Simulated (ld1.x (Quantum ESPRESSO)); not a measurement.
**Building the ultrasoft potential for palladium (PBE, fully relativistic).**

- Element: palladium
- Generator: ld1.x (Quantum ESPRESSO) 7.5
- Type: ultrasoft
- Functional: PBE
- Relativity: fully relativistic
- Frozen core: [Ar] 3d10
- Valence charge: 18
- Reference configuration: 4s2 4p6 4d9 5s0 5p0 (charge +1)
- Partial waves: 4s (bound): rcut 1.45, rcutus 1.55 bohr; 5s (bound, empty): rcut 1.45, rcutus 1.55 bohr; 4p (bound): rcut 1.80, rcutus 2.05 bohr; 5p (bound, empty): rcut 1.80, rcutus 2.05 bohr; 4d (bound): rcut 1.80, rcutus 2.00 bohr; 4d channel at 1.45 Ry: rcut 1.80, rcutus 2.00 bohr
- Local potential: all-electron potential smoothed inside 2.05 bohr (lloc = -1)
- Core correction: a·sin(br)/r model core inside 1.35 bohr
- Augmentation charge: built from norm-conserving waves at rcut, not smoothed further

Open shells are filled in proportion to 2j + 1 (rel_dist='average').

All-electron outer shells of the reference configuration (PBE, scalar-relativistic, ld1.x):

```
shell  level (eV)  outermost node (bohr)  outermost maximum (bohr)
   3d     -336.91                      –                      0.28
   4s      -96.68                   0.45                      0.85
   4p      -62.47                   0.46                      0.91
   4d      -14.61                   0.45                      1.09
   5s      -11.04                   1.14                      2.45
   5p       -6.25                   1.29                      3.15
```

Question: Does the generator finish with these settings?

Answer: No. ld1.x (Quantum ESPRESSO) 7.5 stopped with "run_pseudo: Errors in PS-KS equation": the pseudo-atom solver did not find the valence states with the expected number of nodes, which is the usual sign of a ghost state. Before that it printed "Warning: n=2, l=1 expected 0 nodes, found 1".

Timing: the run behind this lasted 1.6 s of wall time on one thread (processor not recorded).
